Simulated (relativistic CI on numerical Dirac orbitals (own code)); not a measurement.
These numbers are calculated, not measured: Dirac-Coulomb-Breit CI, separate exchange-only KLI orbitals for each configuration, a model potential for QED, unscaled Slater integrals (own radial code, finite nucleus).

Configurations in the expansion (outside the closed core [Ne]): 3s2.3p6.3d3, 3s2.3p5.3d4, 3s.3p6.3d4, 3s2.3p6.3d2.4s, 3s2.3p6.3d2.4p, 3s2.3p6.3d2.4d, 3s2.3p5.3d3.4s, 3s2.3p6.3d2.4f, 3s2.3p5.3d3.4p, 3s.3p6.3d3.4s, 3s2.3p6.3d.4s.4p, 3p6.3d4.4p, 3s.3p6.3d3.4p, 3s2.3p6.3d2.5s, 3s2.3p6.3d2.5p, 3s2.3p6.3d.4p.4d, 3s2.3p6.3d2.5d, 3s2.3p6.3d2.5f, 3s2.3p6.3d2.5g, 3s2.3p6.3d2.6s, 3s.3p6.3d2.4s.4p, 3p6.3d5, 3p5.3d6, 3p5.3d5.4s, 3s2.3p6.3d.4s2, 3s2.3p6.4s2.4p, 3s2.3p6.4s2.4d, 3p6.3d4.4s, 3p5.3d4.4s2, 3s2.3p6.3d.4s.4d, 3s2.3p6.4s.4p.4d, 3s2.3p6.4s.4d2, 3s2.3p5.3d.4s2.4d, 3s2.3p6.3d.4p2, 3s2.3p6.4s.4p2, 3s2.3p6.4p3, 3s2.3p6.4p2.4d, 3s2.3p5.3d.4s.4p2, 3s2.3p6.3d.4d2, 3s2.3p6.4p.4d2, 3s2.3p6.4d3, 3s2.3p5.3d.4s.4d2, 3s.3p6.3d2.4s2, 3s.3p6.3d.4s2.4p, 3s.3p6.3d.4s2.4d. Double excitations out of closed p, d and f shells are left out; levels of such configurations are missing from the list, as are those of other unlisted configurations, and high levels can miss mixing partners. These lack a partner that the ground configuration has and come out too high: 3s2.3p5.3d3.4p.

At this charge energies of transitions that change n are usually good to better than 1 %, and those within a shell (Δn = 0) to a few per cent.

Outline of the computed level scheme of Ac LXIX. Lowest level of each configuration: 3s2.3p6.3d3 2D_3/2 at 0.000 eV; 3s2.3p5.3d4 4D°_3/2 at 368.660 eV.

Some strong electric-dipole decays among the lowest 45 levels: 3s2.3p5.3d4 2D°_3/2 → 3s2.3p6.3d3 2D_3/2 (3.4e+12 s⁻¹); 3s2.3p5.3d4 2F°_5/2 → 3s2.3p6.3d3 2D_3/2 (3.0e+12 s⁻¹); 3s2.3p5.3d4 4D°_1/2 → 3s2.3p6.3d3 2D_3/2 (2.5e+12 s⁻¹); 3s2.3p5.3d4 4F°_7/2 → 3s2.3p6.3d3 4F_5/2 (5.7e+10 s⁻¹); 3s2.3p5.3d4 4D°_3/2 → 3s2.3p6.3d3 2D_3/2 (2.3e+10 s⁻¹); 3s2.3p5.3d4 6D°_7/2 → 3s2.3p6.3d3 4F_5/2 (2.3e+10 s⁻¹); 3s2.3p5.3d4 4F°_9/2 → 3s2.3p6.3d3 2H_9/2 (1.7e+10 s⁻¹); 3s2.3p5.3d4 4D°_5/2 → 3s2.3p6.3d3 4F_5/2 (1.7e+10 s⁻¹).

LS names give the leading component of a level, which can be under half, so a name can repeat, a term be missing and a line seem to break the LS rules.

Time and hardware: the calculation behind this took 8.3 s of wall time on one thread of Intel Xeon Platinum 8375C (Ice Lake). The host was shared with other jobs, which can slow a run.
